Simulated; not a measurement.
Values are calculated unless marked as measured or tabulated.
Task: Species: Md V. Configuration: [Xe] 4f14 5d9 5f12 6s2 6p6 (not the ground configuration). Code: a radial shooting solver on a logarithmic mesh with Libxc functionals. Model: scalar-relativistic Kohn-Sham, LDA (Slater exchange, Perdew-Wang correlation), spin-polarised, spherical densities, finite nucleus; open shells are filled with parallel spins first (spin-orbit coupling, left out, can overturn this in heavy ions); Fermi nuclear charge, rms radius 5.89 fm (estimated from 0.836 A^(1/3) + 0.57 fm). Some entries of the table are withheld. Estimate them.

orbital  occ.  eigenvalue (hartree)  <r^2> (bohr^2)
1s up       1             -5371.288       0.0001990
1s down     1             -5371.288       0.0001990
2s up       1             -1043.900        0.002934
2s down     1             -1043.889        0.002934
2p up       3             -835.9778        0.002775
2p down     3             -835.9682        0.002775
3s up       1             -272.5931         0.01885
3s down     1             -272.5752         0.01885
3p up       3             -216.0773         0.02107
3p down     3             -216.0585         0.02106
3d up       5             -173.8740         0.01770
3d down     5             -173.8554         0.01770
4s up       1             -74.41994         0.08530
4s down     1             -74.40131         0.08530
4p up       3             -56.02692          0.1025
4p down     3             -56.00909          0.1024
4d up       5             -39.95582          0.1106
4d down     5             -39.93578          0.1106
4f up       7             -23.79343          0.1040
4f down     7             -23.76977          0.1040
5s up       1             -18.66096          0.3443
5s down     1             -18.59215          0.3439
5p up       3             -12.70358          0.4454
5p down     3             -12.62471          0.4451
5d up       5              -7.13682          0.5942
5d down     4              -7.05533          0.5949
6s up       1              -4.02162           1.588
6s down     1              -3.97300           1.601
6p up       3              -2.56085             (1)
6p down     3              -2.52937             (2)
5f up       7              -2.02590           1.149
5f down     5              -1.95767           1.175

Result: 
(1) 6p up <r^2> (bohr^2): 2.430
(2) 6p down <r^2> (bohr^2): 2.459

Timing: the run behind this took 0.32 s (wall time) on one thread (processor not recorded).
